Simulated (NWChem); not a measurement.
```csv
,SMILES,formula,geometry optimised at
A,[Cl][GeH],"GeHCl, singlet",PBE0-D3(BJ)/def2-TZVP
B,[Br][PbH],"PbHBr, singlet",PBE0/def2-SVP
C,O1B(F)C=NC1,C2H3BFNO,PBE-D3(BJ)/def2-SVP
D,[Si](O)(Cl)(Cl)O,SiH2O2Cl2,PBE0/def2-SVP
```

Problem. Rank by vertical ionisation energy (ΔSCF), lowest first, as NWChem gives it at PBE/def2-SVPD; def2 core potentials past Kr. Flexible species stand in one conformer each, which need not be the lowest.

Solution. B (8.89 eV), A (9.39 eV), C (10.35 eV), D (10.80 eV)
